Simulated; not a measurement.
`OC[SiH2]Cl` + `O[SiH2]C[TeH]` → `OC[SiH2][SiH2]O` + `ClC[TeH]`  (redistribution)

Isolated molecules relaxed with PBE0-D4/def2-TZVP; ΔE leaves out vibrations. CCSD(T)/CBS adds triple-zeta CCSD(T) − MP2 to the extrapolated MP2 energy (def2 sets, frozen cores). Functionals use def2-TZVPP. B3LYP here is the variant with VWN-RPA as its local correlation; programs differ in this. def2 core potentials past Kr. For Te outer-core shells are correlated without core-valence functions, which leaves a few kJ/mol of doubt a bond. Each species was taken in one conformer, which may not be the lowest.

```csv
level,ΔE (kJ/mol),difference from CCSD(T)/CBS
r2SCAN-D4,202.9,-2.2
PBE0-D4,194.3,-10.8
B3LYP-D4,196.7,-8.4
ωB97M-V,208.7,3.6
B2PLYP,200.8,-4.3
r2SCAN,202.4,-2.7
PBE0,191.7,-13.4
B3LYP,191.3,-13.8
HF/def2-TZVPP,205.7,0.6
MP2/def2-TZVPP,215.5,10.4
SCS-MP2/def2-TZVPP,208.0,2.9
CCSD/def2-TZVPP,203.1,-2.0
CCSD(T)/def2-TZVPP,202.8,-2.3
HF/def2-QZVPP,206.1,1.0
HF/CBS(def2),206.2,1.1
MP2/CBS(def2),217.8,12.7
CCSD(T)/CBS,205.1,0
```

Largest T1 diagnostic among the species: 0.012.

From PBE to PBE0 (25 % exact exchange), in def2-TZVPP and without D4, ΔE moves by +9.2 kJ/mol. The D4 term adds +5.4 kJ/mol with B3LYP and +2.7 kJ/mol with PBE0; it sums over pairs of atoms, weighted by their polarisabilities, and B3LYP, whose exchange is more repulsive, gets the larger term.

CCSD(T)/CBS has its own doubt, a few kJ/mol and more with outer-core shells, so smaller differences from it don't rank the levels.

Wall times of runs on species here (6 to 13 atoms): PBE0-D4/def2-TZVPP single point (4 runs), 2.4 to 4 s each; wB97M-V/def2-TZVPP single point (4 runs), 9.5 to 16 s each; MP2/def2-QZVPP single point (4 runs), 12 to 28 s each; PBE0-D4/def2-TZVP vibrational analysis (3 runs), 71 s to 3.7 min each. They ran on 2 to 4 threads of Arm Neoverse V1 or Arm Neoverse V2 (where recorded). Some hosts were shared with other jobs. The program was a development build.
